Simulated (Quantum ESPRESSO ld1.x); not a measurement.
All-electron atom: Md62+ in [Kr] 4d3.

All-electron calculation, Dirac Kohn-Sham, relativistic LDA (MacDonald-Vosko exchange, VWN5 correlation), spin-unpolarised, spherical densities, point nucleus; open shells fill j = l - 1/2 first. Program: ld1.x of Quantum ESPRESSO 7.5.

Energy parts (eV):
part                    energy
total                  -886481
kinetic                1177432
electron-nucleus      -2211620
Hartree                 156023
exchange-correlation     -8316

Orbitals (lengths in bohr, moments of r in powers of bohr; r(90%) holds 90 % of the orbital's charge):
| orbital | occ. | eigenvalue (eV) | <r^4> | r(90%) | small-component weight |
|---|---|---|---|---|---|
| 1s1/2 | 2 | -148687.610 | 1.185e-07 | 0.0222 | 1.59e-01 |
| 2s1/2 | 2 | -31777.498 | 0.00001521 | 0.0778 | 3.82e-02 |
| 2p1/2 | 2 | -30838.652 | 8.460e-06 | 0.0668 | 3.82e-02 |
| 2p3/2 | 4 | -24770.009 | 0.00001891 | 0.0820 | 3.10e-02 |
| 3s1/2 | 2 | -10845.156 | 0.0005134 | 0.187 | 1.36e-02 |
| 3p1/2 | 2 | -10437.003 | 0.0004260 | 0.179 | 1.35e-02 |
| 3p3/2 | 4 | -8959.758 | 0.0007439 | 0.205 | 1.14e-02 |
| 3d3/2 | 4 | -8369.835 | 0.0004497 | 0.182 | 1.13e-02 |
| 3d5/2 | 6 | -8083.669 | 0.0005230 | 0.189 | 1.08e-02 |
| 4s1/2 | 2 | -5099.193 | 0.007467 | 0.362 | 6.06e-03 |
| 4p1/2 | 2 | -4916.465 | 0.007123 | 0.358 | 5.97e-03 |
| 4p3/2 | 4 | -4417.293 | 0.01079 | 0.397 | 5.27e-03 |
| 4d3/2 | 3 | -4154.619 | 0.009350 | 0.385 | 5.09e-03 |
| 4d5/2 | 0 | -4056.754 | 0.01036 | 0.395 | 4.94e-03 |
| 5s1/2 | 0 | -2944.088 | 0.05954 | 0.603 | 3.33e-03 |
| 5p1/2 | 0 | -2854.860 | 0.05983 | 0.604 | 3.28e-03 |
| 5p3/2 | 0 | -2631.909 | 0.08254 | 0.654 | 2.99e-03 |

The highest occupied level is 4d3/2 at -4154.6 eV. Summed over all electrons, <r^2> = 1.228 bohr^2, which gives a Langevin (diamagnetic) susceptibility term of -0.972 x 10^-6 cm^3/mol.

The calculation behind this took 0.69 s of wall time on one thread of Intel Xeon at 2.6 GHz. The host was shared with other jobs, which can slow a run.
